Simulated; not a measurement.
Relaxation of [WF4(OH)]+ (start shape: trigonal bipyramidal, trans F/O). Method: PBE0/def2-TZVP with def2 ECPs, restricted.

Input:
```yaml
crystal:
  periodic: [false, false, false]
  atoms:
    - { symbol: W, position_ang: [0.0022, 0.001, -0.3938] }
    - { symbol: F, position_ang: [-0.9048, -1.5699, -0.3938] }
    - { symbol: F, position_ang: [-0.9056, 1.5735, -0.3938] }
    - { symbol: F, position_ang: [1.8178, 0.001, -0.3938] }
    - { symbol: F, position_ang: [0.0022, 0.001, -2.1883] }
    - { symbol: O, position_ang: [0.0022, 0.001, 1.3946] }
    - { symbol: H, position_ang: [-0.0141, -0.0078, 2.3689] }
basis:
  gaussian: { orbitals: def2-TZVP }
hamiltonian:
  xc: pbe0
total_charge: 1
magnetization:
  spin_polarized: false
relax:
  f_tol: 0.004
  max_steps: 150
  escape_saddle: false
```

Output:

```
[...]
integrals: 0.12 GiB planned
1219 factors; their error is unknown
mean field: 1.03 GiB planned
mean field evaluation 1: about -14725.1588 eV, gradient 1.2e2 eV
mean field evaluation 2: about -14551.0545 eV, gradient 3.4e2 eV
mean field evaluation 4: about -14744.7298 eV, gradient 3.8e1 eV
mean field evaluation 8: about -14747.0577 eV, gradient 2.1e-1 eV
mean field evaluation 16: about -14747.1230 eV, gradient 2.3e-3 eV
mean field -14747.12298253 eV, -541.9467736488 hartree, gradient 5.4e-5 eV, S^2 0.000000; 0 other end points of the search recorded, 0 dependent functions left out
the calculation of the forces begins
reference -14747.12301026 eV, -541.9467746682 hartree; 29, 29 occupied and 172, 172 virtual orbitals, 1219 factors
relax step   1: F+E_penalty+E_count = -14747.12298253 eV  Δ(F+E_penalty+E_count) = +0.000e0 eV  max|allowed force component| = 1.227e0 eV/Å  Δτ_max = 0.0000 Å  (30 SCF iters, accepted)
these checks for a lower state are left out or cut short: starts, cluster_reference, orbital_swaps, neighbouring_geometries, increment
integrals: 0.12 GiB planned
1219 factors; their error is unknown
mean field: 1.03 GiB planned
mean field -14747.18940934 eV, -541.9492147894 hartree, gradient 1.2e-5 eV, S^2 0.000000; 0 other end points of the search recorded, 0 dependent functions left out
the calculation of the forces begins
reference -14747.18943736 eV, -541.9492158189 hartree; 29, 29 occupied and 172, 172 virtual orbitals, 1219 factors
relax step   2: F+E_penalty+E_count = -14747.18940934 eV  Δ(F+E_penalty+E_count) = -6.643e-2 eV  max|allowed force component| = 1.824e-1 eV/Å  Δτ_max = 0.0506 Å  (38 SCF iters, accepted)
these checks for a lower state are left out or cut short: starts, cluster_reference, orbital_swaps, neighbouring_geometries, increment
integrals: 0.12 GiB planned
1219 factors; their error is unknown
mean field: 1.03 GiB planned
mean field evaluation 32: about -14747.1935 eV, gradient 2.3e-3 eV
mean field -14747.19350541 eV, -541.9493653172 hartree, gradient 1.3e-5 eV, S^2 0.000000; 0 other end points of the search recorded, 0 dependent functions left out
the calculation of the forces begins
reference -14747.19353342 eV, -541.9493663465 hartree; 29, 29 occupied and 172, 172 virtual orbitals, 1219 factors
relax step   3: F+E_penalty+E_count = -14747.19350541 eV  Δ(F+E_penalty+E_count) = -4.096e-3 eV  max|allowed force component| = 3.487e-2 eV/Å  Δτ_max = 0.0109 Å  (33 SCF iters, accepted)
these checks for a lower state are left out or cut short: starts, cluster_reference, orbital_swaps, neighbouring_geometries, increment
integrals: 0.12 GiB planned
1219 factors; their error is unknown
mean field: 1.03 GiB planned
mean field -14747.19354192 eV, -541.9493666588 hartree, gradient 1.2e-5 eV, S^2 0.000000; 0 other end points of the search recorded, 0 dependent functions left out
the calculation of the forces begins
reference -14747.19356993 eV, -541.9493676880 hartree; 29, 29 occupied and 172, 172 virtual orbitals, 1219 factors
relax step   4: F+E_penalty+E_count = -14747.19354192 eV  Δ(F+E_penalty+E_count) = -3.651e-5 eV  max|allowed force component| = 1.153e-2 eV/Å  Δτ_max = 0.0010 Å  (36 SCF iters, accepted)
these checks for a lower state are left out or cut short: starts, cluster_reference, orbital_swaps, neighbouring_geometries, increment
integrals: 0.12 GiB planned
1219 factors; their error is unknown
mean field: 1.03 GiB planned
mean field -14747.19359303 eV, -541.9493685370 hartree, gradient 1.2e-5 eV, S^2 0.000000; 0 other end points of the search recorded, 0 dependent functions left out
the calculation of the forces begins
reference -14747.19362103 eV, -541.9493695661 hartree; 29, 29 occupied and 172, 172 virtual orbitals, 1219 factors
relax step   5: F+E_penalty+E_count = -14747.19359303 eV  Δ(F+E_penalty+E_count) = -5.111e-5 eV  max|allowed force component| = 3.867e-3 eV/Å  Δτ_max = 0.0075 Å  (35 SCF iters, accepted)
integrals: 0.12 GiB planned
1219 factors; their error is unknown
mean field: 1.03 GiB planned
mean field evaluation 64: about -14747.1936 eV, gradient 8.2e-3 eV
mean field -14747.19359303 eV, -541.9493685370 hartree, gradient 3.9e-5 eV, S^2 0.000000; 1 other end points of the search recorded, 0 dependent functions left out
the calculation of the forces begins
reference -14747.19362103 eV, -541.9493695661 hartree; 29, 29 occupied and 172, 172 virtual orbitals, 1219 factors
Total energy: -14747.19362103 eV, -541.9493695661 hartree
Atom 0 at     0.001202     0.000647    -0.363913 Å, force    -0.000454    -0.000122    -0.003867 eV/Å
Atom 1 at    -0.892869    -1.548532    -0.431357 Å, force    -0.000302    -0.000318    -0.000265 eV/Å
Atom 2 at    -0.892576     1.550079    -0.428207 Å, force    -0.000319     0.000175    -0.000051 eV/Å
Atom 3 at     1.790011     0.000923    -0.424848 Å, force     0.000299    -0.000086     0.000145 eV/Å
Atom 4 at     0.003802     0.002076    -2.177729 Å, force     0.000425     0.000187    -0.000070 eV/Å
Atom 5 at    -0.002828    -0.001581     1.428627 Å, force    -0.000307    -0.000196     0.002649 eV/Å
Atom 6 at    -0.006841    -0.003811     2.397428 Å, force     0.000658     0.000359     0.001460 eV/Å
Dipole moment:    -0.002241    -0.001240     0.884857 e Å
```

Vibrations at the relaxed geometry, end of the output:

```
the calculation of the forces begins
reference -14747.19346157 eV, -541.9493637058 hartree; 29, 29 occupied and 172, 172 virtual orbitals, 1219 factors
Total energy: -14747.19362209 eV, -541.9493696050 hartree
Atom 0 at     0.001202     0.000647    -0.363913 Å, force    -0.000434    -0.000122    -0.003872 eV/Å
Atom 1 at    -0.892869    -1.548532    -0.431358 Å, force    -0.000302    -0.000323    -0.000261 eV/Å
Atom 2 at    -0.892576     1.550079    -0.428207 Å, force    -0.000318     0.000178    -0.000052 eV/Å
Atom 3 at     1.790011     0.000923    -0.424848 Å, force     0.000281    -0.000087     0.000145 eV/Å
Atom 4 at     0.003802     0.002076    -2.177729 Å, force     0.000424     0.000190    -0.000073 eV/Å
Atom 5 at    -0.002828    -0.001581     1.428627 Å, force    -0.000308    -0.000196     0.002653 eV/Å
Atom 6 at    -0.006841    -0.003811     2.397428 Å, force     0.000657     0.000359     0.001460 eV/Å
Dipole moment:    -0.002241    -0.001240     0.884858 e Å
Vibrations: 112.79 113.18 216.96 217.00 289.78 334.77 335.04 538.48 538.57 744.11 796.12 796.24 801.43 884.75 3784.28 cm⁻¹, zero-point energy 0.651134 eV
```

Outcome: the intended bonds are there, in a shape that is trigonal bipyramidal, trans F/O; minimum. Spin–orbit coupling is left out, which matters for heavy atoms. Bonds are judged by distance (1.2 times the sum of covalent radii, 1.32 for bridging hydrogen, 1.5 where pieces are held stiffly; atoms across a flat four-ring of two O, N, S or halogen bridges, and doubly bridged s-block atoms, are not joined).
